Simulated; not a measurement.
Excited configurations of At34+: one electron is placed in a higher orbital outside [Kr] 4d10 4f4. The ground configuration is [Kr] 4d10 4f5. All-electron calculation, Dirac Kohn-Sham, PBEsol, spin-unpolarised, spherical densities, finite nucleus; open shells fill j = l - 1/2 first; Fermi nuclear charge, rms radius 5.5391 fm. Program: a radial shooting solver on a logarithmic mesh with Libxc functionals. Excitation = E - E(ground); binding = E(ion) - E, where the ion is the core of charge +35; n* = 35/sqrt(2 binding) in atomic units. These energies are relativistic, and a one-electron ion of charge +35 with no core already has n* below n in this formula (Dirac formula, point nucleus: 5d3/2 4.989, 6s1/2 5.971, 6p1/2 5.971, 6d3/2 5.988, 7s1/2 6.970, 7f5/2 6.993). The quantum defect is therefore taken as that value minus n*, so that it holds no relativistic shift of the bare ion.

outer orbital,excitation (eV),binding (eV),quantum defect,<r> (bohr)
5d3/2,442.92,927.13,0.749,0.6993
6s1/2,657.70,712.35,1.134,1.012
6p1/2,688.04,682.01,1.027,1.031
6d3/2,767.36,602.69,0.729,1.113
7s1/2,881.31,488.74,1.131,1.470
7f5/2,983.07,386.98,0.430,1.680

The Delta-SCF ionisation energy is 1370.1 eV (NIST Atomic Spectra Database: 1380 eV, theoretical). Self-interaction in the functional shifts the binding energies and quantum defects, so they are the method's values and not measured ones. Spin polarisation and multiplet splitting are left out, so open shells lie too high by an amount that depends on their filling.

Beside tabulated values, note that spin-unpolarised runs miss the spin-polarisation part of the exchange energy of open shells.

Time and hardware: 8 timed runs behind this took 0.12 to 0.14 s of wall time each (median 0.13 s), on one thread (processor not recorded).
